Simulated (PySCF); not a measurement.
**Steps of a relaxation of Er(CH3)3**

Er(CH3)3 (singlet in the valence; each metal's 4f electrons, 11 of them, lie in its core potential, out of spins and levels; a saddle point, relaxed within its symmetry). PySCF 2.14.0, RKS PBE0, Er lcecp-1-SVP with ECP57, C def2-SVP, H def2-SVP; non-relativistic Hamiltonian with scalar-relativistic core potentials where named; density fitting; no spin-orbit coupling. Origin of the start: template. Columns: position (Å) and force (eV/Å). Energies are counted from the last step; some of the 6 steps are shown. Forces carry noise of the integration grid, about 0.01 to 0.03 eV/Å.

Run from Python with OMP_NUM_THREADS=2. Where DIIS fails, smearing, a level shift and second-order steps follow.
It took 31 s on 2 threads of Arm Neoverse V1, on a shared host, from the converged density of the start.

```xyz
13
step 0  E = 0.151 eV
Er    0.0000    0.0000    0.0000     0.00    0.00    0.00
C     2.4154    0.0000    0.0000    -1.54   -0.10    0.00
H     2.7787    0.5138   -0.8900     0.41    0.25   -0.33
H     2.7787    0.5138    0.8900     0.41    0.25    0.33
H     2.7787   -1.0277    0.0000     0.39   -0.41    0.00
C    -1.2077    2.0918    0.0000     0.86   -1.29    0.00
H    -1.8343    2.1495   -0.8900    -0.42    0.23   -0.33
H    -1.8343    2.1495    0.8900    -0.42    0.23    0.33
H    -0.4993    2.9202    0.0000     0.16    0.54    0.00
C    -1.2077   -2.0918    0.0000     0.68    1.39    0.00
H    -0.9444   -2.6633   -0.8900     0.01   -0.48   -0.33
H    -0.9444   -2.6633    0.8900     0.01   -0.48    0.33
H    -2.2793   -1.8926    0.0000    -0.54   -0.13    0.00
```

```xyz
13
step 2  E = 0.001 eV
Er    0.0000    0.0000    0.0000     0.00    0.00    0.00
C     2.3640   -0.0056    0.0000     0.08    0.00    0.00
H     2.8003    0.5151   -0.8798    -0.03   -0.04    0.06
H     2.8003    0.5151    0.8798    -0.03   -0.04   -0.06
H     2.8017   -1.0259    0.0000    -0.01    0.08    0.00
C    -1.1772    2.0501    0.0000    -0.04    0.07    0.00
H    -1.8463    2.1676   -0.8798     0.05    0.00    0.06
H    -1.8463    2.1676    0.8798     0.05    0.00   -0.06
H    -0.5124    2.9393    0.0000    -0.07   -0.05    0.00
C    -1.1868   -2.0446    0.0000    -0.04   -0.07    0.00
H    -0.9541   -2.6827   -0.8798    -0.02    0.04    0.06
H    -0.9541   -2.6827    0.8798    -0.02    0.04   -0.06
H    -2.2893   -1.9134    0.0000     0.07   -0.04    0.00
```

```xyz
13
step 3  E = 0.000 eV
Er    0.0000    0.0000    0.0000     0.00    0.00    0.00
C     2.3650   -0.0057    0.0000     0.02   -0.01    0.00
H     2.8006    0.5135   -0.8787    -0.01   -0.01    0.01
H     2.8006    0.5135    0.8787    -0.01   -0.01   -0.01
H     2.8040   -1.0234    0.0000     0.01    0.02    0.00
C    -1.1776    2.0510    0.0000     0.00    0.02    0.00
H    -1.8451    2.1686   -0.8787     0.01    0.00    0.01
H    -1.8451    2.1686    0.8787     0.01    0.00   -0.01
H    -0.5157    2.9400    0.0000    -0.02    0.00    0.00
C    -1.1874   -2.0454    0.0000    -0.02   -0.01    0.00
H    -0.9556   -2.6822   -0.8787     0.00    0.01    0.01
H    -0.9556   -2.6822    0.8787     0.00    0.01   -0.01
H    -2.2883   -1.9166    0.0000     0.01   -0.02    0.00
```

Question: Where does the relaxation end?

Answer: It converges at step 5 in C3h:
```xyz
13
step 5  E = 0
Er    0.0000    0.0000    0.0000
C     2.3659   -0.0072    0.0000
H     2.8007    0.5126   -0.8777
H     2.8007    0.5126    0.8777
H     2.8093   -1.0221    0.0000
C    -1.1767    2.0525    0.0000
H    -1.8443    2.1692   -0.8777
H    -1.8443    2.1692    0.8777
H    -0.5195    2.9440    0.0000
C    -1.1892   -2.0453    0.0000
H    -0.9564   -2.6818   -0.8777
H    -0.9564   -2.6818    0.8777
H    -2.2898   -1.9219    0.0000
```

Question: How did the contacts change?

Answer: 
| contact | start (Å) | end (Å) |
| --- | --- | --- |
| Er1–C2 (CH3) | 2.415 | 2.366 |
| Er1–C6 (CH3) | 2.415 | 2.366 |
| Er1–C10 (CH3) | 2.415 | 2.366 |


An lcecp potential fixes the number of 4f electrons, so in runs with it no electron can move into or out of that shell.
